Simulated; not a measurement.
Task: These are the eigenvalues of the occupied orbitals of an atom or ion with whole-number occupations (hartree). Calculated with a radial shooting solver on a logarithmic mesh with Libxc functionals: non-relativistic Kohn-Sham, exchange-only B88, spin-polarised, spherical densities, point nucleus.

orbital  eigenvalue
1s down   -4033.725
1s up     -4033.725
2s up     -705.9597
2s down   -705.9566
2p up     -684.0623
2p down   -684.0606
3s up     -180.6338
3s down   -180.5885
3p up     -169.8157
3p down   -169.7741
3d up     -149.5913
3d down   -149.5609
4s up     -46.79057
4s down   -46.77300
4p up     -41.72121
4p down   -41.70240
4d up     -32.24648
4d down   -32.22382
4f up     -19.05976
4f down   -19.02408
5s up     -10.54839
5s down   -10.38654
5p up      -8.53300
5p down    -8.36380
5d up      -4.98021
5d down    -4.79752
6s up      -1.76248
6s down    -1.64275
6p up      -1.18705
6p down    -1.09254
5f up      -0.87642
7s up      -0.31609
7s down    -0.30526

Which element is it, and in what charge state? The configuration may be excited. Open shells, if any, are filled with parallel spins first.

Result: Z = 96, curium, charge +1: Cm+ in [Rn] 5f7 7s2. The list shows which subshells hold electrons but not how many an open one holds; the 1s level, -4033.7 hartree, gives Z - s = 89.8 by -(Z - s)^2/2, which with screening narrows Z to a few neighbours, and the depths of the outer levels then fix element, charge and occupations together.

The calculation behind this took 0.49 s (wall time) on one thread (processor not recorded).
